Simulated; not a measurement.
Task: Species: At IX. Configuration: [Kr] 4d10 4f14 5s2 5p5 5d10 (not the ground configuration). Calculated with a radial shooting solver on a logarithmic mesh with Libxc functionals: non-relativistic Kohn-Sham, PBE, spin-polarised, spherical densities, point nucleus; open shells are filled with parallel spins first (spin-orbit coupling, left out, can overturn this in heavy ions); relativity is left out, which matters for an element this heavy. Some entries of the table are withheld. Estimate them.

| orbital | occ. | eigenvalue (Ry) | <r^2> (bohr^2) |
|---|---|---|---|
| 1s up | 1 | -6266.982 | 0.0004233 |
| 1s down | 1 | -6266.970 | 0.0004233 |
| 2s up | 1 | -1072.194 | 0.006544 |
| 2s down | 1 | -1072.188 | 0.006544 |
| 2p up | 3 | -1034.362 | 0.004816 |
| 2p down | 3 | -1034.351 | 0.004816 |
| 3s up | 1 | -266.1666 | 0.03998 |
| 3s down | 1 | -266.1588 | 0.03998 |
| 3p up | 3 | -248.0086 | 0.03664 |
| 3p down | 3 | -247.9990 | 0.03664 |
| 3d up | 5 | -214.1043 | 0.02797 |
| 3d down | 5 | -214.0947 | 0.02797 |
| 4s up | 1 | -67.64070 | 0.1858 |
| 4s down | 1 | -67.62610 | 0.1857 |
| 4p up | 3 | -59.53839 | 0.1885 |
| 4p down | 3 | -59.52260 | 0.1884 |
| 4d up | 5 | -44.52829 | 0.1924 |
| 4d down | 5 | -44.51122 | 0.1923 |
| 4f up | 7 | (1) | 0.1972 |
| 4f down | 7 | (2) | 0.1969 |
| 5s up | 1 | (3) | 0.8451 |
| 5s down | 1 | (4) | 0.8461 |
| 5p up | 3 | -15.69242 | 0.9432 |
| 5p down | 2 | -15.61651 | 0.9452 |
| 5d up | 5 | -10.75660 | 1.248 |
| 5d down | 5 | -10.69041 | 1.254 |

Result: 
(1) 4f up eigenvalue (Ry): -24.02428
(2) 4f down eigenvalue (Ry): -24.00504
(3) 5s up eigenvalue (Ry): -18.59691
(4) 5s down eigenvalue (Ry): -18.51861

Timing: the calculation behind this took 0.19 s on one thread (processor not recorded).
